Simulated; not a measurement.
Results of a calculation; reference values are marked as such.
Correlation energies from several functionals, in hartree. Species: No [Rn] 5f14 7s2; Bi [Hg] 6p3; Cr+ [Ar] 3d5. Code: a radial shooting solver on a logarithmic mesh with Libxc functionals. Model: non-relativistic Kohn-Sham, exchange-only PBE, spin-polarised, spherical densities, point nucleus. Every spin shell is full or empty, so the densities are truly spherical. Functionals are evaluated on that one density, not self-consistently.

[
 {"functional": "PW92", "No": "-10.970", "Bi": "-8.6246", "Cr+": "-1.9184"},
 {"functional": "VWN5", "No": "-11.013", "Bi": "-8.6599", "Cr+": "-1.9282"},
 {"functional": "PZ", "No": "-10.984", "Bi": "-8.6309", "Cr+": "-1.9083"},
 {"functional": "PBE", "No": "-6.6113", "Bi": "-5.0881", "Cr+": "-0.97464"},
 {"functional": "PBEsol", "No": "-7.3589", "Bi": "-5.6938", "Cr+": "-1.1237"},
 {"functional": "LYP", "No": "-5.6491", "Bi": "-4.4745", "Cr+": "-1.0053"},
 {"functional": "P86", "No": "-7.4023", "Bi": "-5.7189", "Cr+": "-1.1031"},
 {"functional": "PW91", "No": "-7.0689", "Bi": "-5.4571", "Cr+": "-1.0641"},
 {"functional": "OP (B88)", "No": "-5.5633", "Bi": "-4.3832", "Cr+": "-0.96710"},
 {"functional": "TPSS", "No": "-6.6087", "Bi": "-5.0837", "Cr+": "-0.97691"},
 {"functional": "SCAN", "No": "-6.6865", "Bi": "-5.1200", "Cr+": "-0.97796"},
 {"functional": "r2SCAN", "No": "-6.6930", "Bi": "-5.1377", "Cr+": "-0.98465"}
]

Time and hardware: 3 timed runs behind this took 0.14 to 0.34 s of wall time each, on one thread (processor not recorded).
